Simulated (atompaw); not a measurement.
## Pseudopotential generation for zinc: PAW (atompaw), PBE, scalar-relativistic.

The input file (atompaw 4.2.0.5):

```
Zn 30
GGA-PBE scalarrelativistic loggrid 1500 logderivrange -12 5 426
4 4 3 0 0 0
4 0 1
4 1 0
0 0 0
c
c
v
v
c
v
v
v
2
1.30 1.20 1.10 1.25
n
n
y
-1.1
n
custom rrkj gramschmidtortho sinc
3 0 ultrasoft
1.05
1.30
1.15
1.30
1.30
1.30
PWSCFOUT
UPFDX 0.0125d0 UPFXMIN -7.d0 UPFZMESH 30.d0
END
```

Command:

```bash
atompaw < Zn.input > Zn.log
```

Resulting log (summary file):

```
[... start of the log left out ...]
   Valence                  :     -549.13080419260928

 PAW parameters:
       lmax =            2
         rc =    1.3049563869286900
        irc =         1009
   rc_shape =    1.2000091477965622
    rc_vloc =    1.1035001717456321
    rc_core =    1.2513833210384362
   Vloc: Non norm-conserving form with l= 3;e=   0.0000E+00
   Projector type: RRKJ pseudization + Gram-Schmidt ortho.
   Sinc^2 compensation charge shape zeroed at   1.2000E+00

 Number of basis functions     6
 No.   n  nodes  l      Energy         Cp coeff         Occ
  1    3    2    0   -0.1020900E+02  0.1000000E+01  0.2000000E+01
  2    4    3    0   -0.1028837E+01 -0.1953585E+00  0.1000000E+01
  3    3    1    1   -0.6841622E+01  0.1000000E+01  0.6000000E+01
  4    4    2    1   -0.5716311E+00  0.1525702E+01  0.0000000E+00
  5    3    0    2   -0.1452373E+01  0.1000000E+01  0.1000000E+02
  6  999    1    2   -0.1100000E+01  0.1340719E-02  0.0000000E+00

 Eigenvalues of overlap operator (in the basis of projectors):
    1       -2.49490435E+00
    2        2.09026942E-02
    3        2.57492862E+00
    4        2.98319904E+00
    5        9.95585705E+00
    6        3.20714383E+01

The overlap operator has at least one negative eigenvalue!
It might be not positive definite...
Program is stopping.
This probably means that your projectors are too similar
or that your PAW basis is incomplete.
Advice: try to change your input parameters (f.i. : reference energies).
```

The run stopped because the overlap operator built from these waves and projectors is not positive definite.

The run took about 3.5 s on one core of a shared server CPU.
